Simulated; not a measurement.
Start from `NCC([SiH3])S` and change one atom or group to get `[SiH3]OC([SiH3])S`.

PBE0-D4/def2-TZVP geometries, multiplicity 1. Each molecule was computed in one conformer, which needn't be the lowest.

```json
{"property": "HOMO–LUMO gap (B3LYP/def2-TZVPP) / eV", "`NCC([SiH3])S`": "6.62"}
{"property": "size of the dipole moment (B3LYP/def2-TZVPP) / D", "`NCC([SiH3])S`": "1.89"}
{"property": "HOMO energy (ωB97M-V/def2-TZVPP) / eV", "`NCC([SiH3])S`": "-9.11"}
{"property": "size of the dipole moment (ωB97M-V/def2-TZVPP) / D", "`NCC([SiH3])S`": "1.89"}
{"property": "HOMO energy (B3LYP/def2-TZVPP) / eV", "`NCC([SiH3])S`": "-6.64"}
{"property": "HOMO energy (PBE0/def2-TZVPP) / eV", "`NCC([SiH3])S`": "-6.87"}
```

Give the same properties after the change, and the shifts. (Estimate.)

The calculation gave: 
```tsv
property	`[SiH3]OC([SiH3])S`	shift
HOMO–LUMO gap (B3LYP/def2-TZVPP) / eV	6.70	0.08
size of the dipole moment (B3LYP/def2-TZVPP) / D	0.29	-1.60
HOMO energy (ωB97M-V/def2-TZVPP) / eV	-9.57	-0.46
size of the dipole moment (ωB97M-V/def2-TZVPP) / D	0.33	-1.56
HOMO energy (B3LYP/def2-TZVPP) / eV	-7.13	-0.49
HOMO energy (PBE0/def2-TZVPP) / eV	-7.37	-0.50
```

With PBE0 the HOMO falls by 0.50 eV and the LUMO falls by 0.42 eV, so the gap widens by about 0.08 eV. PBE moves the HOMO by -0.54 eV and ωB97M-V by -0.46 eV. Dipoles are sizes alone; their direction can turn.

B3LYP here is the variant with VWN-RPA as its local correlation; programs differ in this.

Positive LUMOs are unbound, so they and the gaps depend on the basis.

Wall times of runs on species here (13 to 14 atoms): PBE0-D4/def2-TZVPP single point (2 runs), 3.7 to 4.5 s each; B97M-V/def2-TZVPP single point, 8 s; wB97M-V/def2-TZVPP single point (2 runs), 10 to 11 s each; PBE0-D4/def2-TZVP relaxation (2 runs), 35 to 62 s each; PBE0-D4/def2-TZVP vibrational analysis, 4.2 min. They ran on 4 threads of Intel Xeon Platinum 8488C. The hosts were shared with other jobs. The program was a development build.
